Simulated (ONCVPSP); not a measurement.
# Configuration tests for Pd (Z = 46) (ONCV)

palladium (Pd), optimised norm-conserving Vanderbilt (ONCV), made with ONCVPSP 4.0.1 (PBE, fully relativistic). Core [Ar] 3d10, reference 4s2 4p6 4d10. Waves: 4s: rc 0.95 bohr, ncon 4, nbas 8, qcut 7.2 1/bohr, 2 projectors, debl 1.3 Ha; 4p: rc 1.40 bohr, ncon 4, nbas 7, qcut 12.5 1/bohr, 2 projectors, debl 3.4 Ha; 4d: rc 1.60 bohr, ncon 4, nbas 8, qcut 10.2 1/bohr, 2 projectors, debl 1.7 Ha. Local part: polynomial inside 0.85 bohr (lpopt 5, dvloc0 6 Ha). Core correction: Teter function, fcfact 5, rcfact 1.65.

Open shells are filled in proportion to 2j + 1.

In the s channel the program set the typed energies aside and used -3.134, 0.250 Ha.

Energies are relative to the spin-unpolarised reference configuration 4s2 4p6 4d10; without spin polarisation the order of configurations can differ from experiment. Not all tests gave a result: 1 of 4 tests not solved or not reliable.

```tsv
valence configuration	charge	ΔE all-electron (eV)	error AE − PS (meV)
4s2 4p6 4d9	+1	9.120	0.0
4s2 4p6 4d8	+2	29.939	-0.3
4s1 4p6 4d10	+1	91.551	-24
```

Levels in the configuration 4s2 4p6 4d9:

```tsv
level	all-electron (eV)	pseudo (eV)
4s j=1/2	-96.628	-96.627
4p j=3/2	-61.050	-61.049
4p j=1/2	-65.503	-65.500
4d j=5/2	-14.424	-14.424
4d j=3/2	-14.904	-14.904
```

Time and hardware: the ONCVPSP run behind this took 3.8 s of wall time on one thread (processor not recorded).
